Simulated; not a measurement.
Results of a calculation; reference values are marked as such.
Ba38+, configuration [Ne] 3s2 3p5.75 3d0.25 (fractional occupations, a model configuration).

Level of theory: scalar-relativistic Kohn-Sham, XLYP, spin-polarised, spherical densities, point nucleus; open shells are filled with parallel spins first (spin-orbit coupling, left out, can overturn this in heavy ions) (a radial shooting solver on a logarithmic mesh with Libxc functionals).

Energy parts (hartree):
total: -6960.6691
kinetic: 7408.7614
electron-nucleus: -15295.2435
Hartree: 1052.6021
exchange-correlation: -126.7891

Orbitals (lengths in bohr, moments of r in powers of bohr):
| orbital | occ. | eigenvalue (hartree) | <1/r> | <r> |
|---|---|---|---|---|
| 1s up | 1 | -1448.122 | 60.71 | 0.02558 |
| 1s down | 1 | -1448.100 | 60.71 | 0.02558 |
| 2s up | 1 | -292.9339 | 14.10 | 0.1087 |
| 2s down | 1 | -292.8775 | 14.10 | 0.1087 |
| 2p up | 3 | -271.1634 | 13.38 | 0.09511 |
| 2p down | 3 | -271.1100 | 13.39 | 0.09510 |
| 3s up | 1 | -109.9576 | 5.586 | 0.2680 |
| 3s down | 1 | -109.8529 | 5.584 | 0.2681 |
| 3p up | 3 | -103.1387 | 5.349 | 0.2611 |
| 3p down | 2.75 | -103.0312 | 5.346 | 0.2612 |
| 3d up | 0.25 | -95.02595 | 5.116 | 0.2312 |
| 3d down | 0 | -94.91496 | 5.116 | 0.2312 |
| 4s up | 0 | -56.86252 | 2.863 | 0.5160 |
| 4s down | 0 | -56.82083 | 2.861 | 0.5163 |
| 4p up | 0 | -54.11275 | 2.761 | 0.5175 |
| 4p down | 0 | -54.07132 | 2.759 | 0.5179 |
| 4d up | 0 | -50.80974 | 2.658 | 0.4984 |
| 4d down | 0 | -50.76907 | 2.657 | 0.4987 |
| 4f up | 0 | -48.10977 | 2.566 | 0.4428 |
| 4f down | 0 | -48.05017 | 2.563 | 0.4434 |

The highest occupied level is 3d up at -2585.8 eV. The density falls to 0.001 e/bohr^3 at r = 0.78 bohr. Spin moment in Bohr magnetons: 0.5.

Timing: the run behind this needed 0.21 s of wall time on one thread (processor not recorded).
